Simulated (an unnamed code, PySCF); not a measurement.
Donor–acceptor adduct: BFH2 (SMILES BF) (first 4 atoms) with H2O (SMILES O); geometry from B3LYP-D3(BJ)/def2-TZVP, rigid monomers moved along the line of their centres of mass till B1···O5 is 3.16 Å.
(charge 0, multiplicity 1):
```xyz
7

B     -0.32078     0.54307     1.32238
F     -0.58586    -0.69213     0.77600
H      0.71386     1.04777     0.98143
H     -1.28113     1.23265     1.53136
O      0.48899     0.24914     4.35926
H      1.23378    -0.36829     4.33318
H     -0.25897    -0.22876     4.74495
```

Counterpoise-corrected where a basis set is named; no monomer relaxation. Rows marked so take none.

Frozen-core correlation. CBS(a, b) extrapolates the correlation energy as X⁻³ and adds the Hartree–Fock energy of set b. Rows in 6-31G* carry no dispersion term and start afresh at each structure (6-31G* with six Cartesian d functions).

Codes used: unnamed code (Gaussian orbitals); PySCF for 6-31G* rows.

```csv
level,interaction energy (kcal/mol)
HF/6-31G*,-3.59
BP86/6-31G* (no counterpoise),-4.74
B3LYP/6-31G* (no counterpoise),-4.98
B3LYP/def2-TZVPPD,-2.92
M06-2X/6-31G* (no counterpoise),(withheld)
wB97X-V/def2-TZVPPD,-3.62
wB97M-V/def2-TZVPPD,-3.56
MP2/aug-cc-pVDZ,(withheld)
"CCSD(T)/CBS(aug-cc-pVDZ, aug-cc-pVTZ)",-3.51
```

### Question
What belongs in the gaps?

### Answer

- M06-2X/6-31G* (no counterpoise), interaction energy (kcal/mol): -5.19
- MP2/aug-cc-pVDZ, interaction energy (kcal/mol): -3.41

The unnamed code is a quantum-chemistry and plane-wave program.
